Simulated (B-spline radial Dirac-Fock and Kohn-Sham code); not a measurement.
Two-hole binding energies of Th²⁸⁺

System: Th²⁸⁺, configuration 1s2 2s2 2p6 3s2 3p6 3d10 4s2 4p6 4d10 4f14 5s2.

Input of the calculation (task.json; shells as n, l, electrons):

```json
{"items": [{
  "Z": 90,
  "q": 28,
  "cfg": [[1, 0, 2], [2, 0, 2], [2, 1, 6], [3, 0, 2], [3, 1, 6], [3, 2, 10], [4, 0, 2], [4, 1, 6], [4, 2, 10], [4, 3, 14], [5, 0, 2]],
  "A": 232,
  "rrms": 5.7848,
  "do": ["binding", "quiet", "double"]
}]}
```

Run with: `python xray_run.py task.json out`

These are calculated numbers from a B-spline atomic structure program; the model is Dirac-Fock energy differences between relaxed states, corrected for Breit and QED terms. U is the two-hole binding energy less the two single-hole energies, the effective repulsion of the holes after relaxation. Each two-hole energy is an average over J within one jj subconfiguration.

```
          holes  E(a) (eV)  E(b) (eV)  E(ab) (eV)  U (eV)
   1s⁻¹ 2p1/2⁻¹   110447.8    20484.3    131557.3   625.2
   1s⁻¹ 2p3/2⁻¹   110447.8    17088.6    128001.4   465.0
   1s⁻¹ 3p1/2⁻¹   110447.8     5603.5    116260.3   209.0
   1s⁻¹ 3d5/2⁻¹   110447.8     4100.9    114706.1   157.5
           2s⁻²    21266.5    21266.5     42869.1   336.0
   2s⁻¹ 2p3/2⁻¹    21266.5    17088.6     38647.7   292.5
   2s⁻¹ 3p1/2⁻¹    21266.5     5603.5     27031.0   160.9
2p1/2⁻¹ 3d5/2⁻¹    20484.3     4100.9           ?       ?
2p3/2⁻¹ 3d3/2⁻¹    17088.6     4260.5     21511.6   162.6
2p3/2⁻¹ 3d5/2⁻¹    17088.6     4100.9     21341.4   151.9
        3p1/2⁻²     5603.5     5603.5     11334.3   127.2
3d3/2⁻¹ 3d5/2⁻¹     4260.5     4100.9      8486.6   125.3
4d3/2⁻¹ 4d5/2⁻¹     1450.4     1411.4      2919.8    57.9
4f5/2⁻¹ 4f7/2⁻¹     1077.8     1068.0      2205.7    60.0
```

Q: Give the missing two-hole energy and U.

A: E(ab) = 24742.9 eV and U = 157.7 eV.
